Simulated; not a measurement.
The numbers below are computed, except where a source is named.
Question: At II, configuration [Hg] 6p4. Code: a radial shooting solver on a logarithmic mesh with Libxc functionals. Model: scalar-relativistic Kohn-Sham, r2SCAN, spin-polarised, spherical densities, finite nucleus; open shells are filled with parallel spins first (spin-orbit coupling, left out, can overturn this in heavy ions); meta-GGA in the generalised Kohn-Sham scheme; Fermi nuclear charge, rms radius 5.5391 fm. Some entries of the table are withheld. Estimate them.

orbital,occ.,eigenvalue (hartree),r(max) (bohr),<1/r> (bohr^-1)
1s up,1,-3527.239,0.009300,107.2
1s down,1,-3527.236,0.009300,107.2
2s up,1,-640.9263,0.05431,25.23
2s down,1,-640.9261,0.05431,25.23
2p up,3,-545.2229,0.04555,21.86
2p down,3,-545.2217,0.04555,21.86
3s up,1,-157.1015,0.1532,9.353
3s down,1,-157.1008,0.1532,9.353
3p up,3,-129.8388,0.1540,8.381
3p down,3,-129.8377,0.1540,8.381
3d up,5,-103.2048,0.1258,7.832
3d down,5,-103.2038,0.1258,7.832
4s up,1,-37.53590,0.3434,4.038
4s down,1,-37.53386,0.3434,4.038
4p up,3,-28.57116,0.3633,3.615
4p down,3,-28.56911,0.3633,3.615
4d up,5,-18.52581,0.3683,3.255
4d down,5,-18.52345,0.3683,3.256
4f up,7,-7.55670,0.3284,2.881
4f down,7,-7.55399,0.3284,2.882
5s up,1,-7.30792,0.7371,1.733
5s down,1,-7.30170,0.7373,1.732
5p up,3,(1),0.8195,1.495
5p down,3,(2),0.8199,1.494
5d up,5,-1.82483,0.9635,1.170
5d down,5,-1.81654,0.9632,1.175
6s up,1,-1.07196,1.720,0.6638
6s down,1,-1.00914,1.702,0.6746
6p up,3,-0.56941,2.123,(3)
6p down,1,-0.49970,2.117,(4)

Answer: 
(1) 5p up eigenvalue (hartree): -4.72578
(2) 5p down eigenvalue (hartree): -4.72188
(3) 6p up <1/r> (bohr^-1): 0.5158
(4) 6p down <1/r> (bohr^-1): 0.5129

Run time: the run behind this took 0.36 s of wall time on one thread (processor not recorded).
